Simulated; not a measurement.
The numbers below are computed, except where a source is named.
Valence configurations of Po. Code: a radial shooting solver on a logarithmic mesh with Libxc functionals. Model: Dirac Kohn-Sham, BLYP, spin-unpolarised, spherical densities, point nucleus; open shells fill j = l - 1/2 first. Energies are relative to [Hg] 6p4; eigenvalues in eV.

valence	E (eV)	e(4f5/2)	e(4f7/2)	e(5d3/2)	e(5d5/2)	e(6p1/2)
[Hg] 6p4	0.000	-174.93	-168.95	-34.348	-30.911	-6.990
[Xe] 4f14 5d10 6s1 6p5	11.942	-176.89	-170.91	-36.151	-32.691	-7.867
[Xe] 4f14 5d10 6p6	24.330	-178.75	-172.78	-37.860	-34.378	-8.684
[Xe] 4f14 5d8 6s2 6p6	59.841	-187.84	-181.85	-43.777	-40.058	-9.705
[Xe] 4f13.5 5d10 6s2 6p4.5	84.616	-185.34	-179.28	-37.756	-34.148	-7.722
[Xe] 4f13.5 5d10 6s1.5 6p5	90.846	-186.31	-180.25	-38.648	-35.030	-8.156
[Xe] 4f13.5 5d10 6s1 6p5.5	97.187	-187.26	-181.20	-39.517	-35.888	-8.576
[Xe] 4f13 5d10 6s2 6p5	174.18	-195.91	-189.77	-41.209	-37.432	-8.452
[Xe] 4f12.5 5d10 6s2 6p5.5	268.78	-206.63	-200.40	-44.708	-40.760	-9.180
[Xe] 4f12 5d10 6s2 6p6	368.48	-217.49	-211.19	-48.252	-44.133	-9.909

NIST lists [Hg] 6p4 as the ground configuration; this level of theory agrees among the configurations tried. The energies are those of spherical spin-averaged densities, not of single terms.

Run times: 10 timed runs behind this needed 0.14 to 0.15 s of wall time each (median 0.15 s), on one thread (processor not recorded).
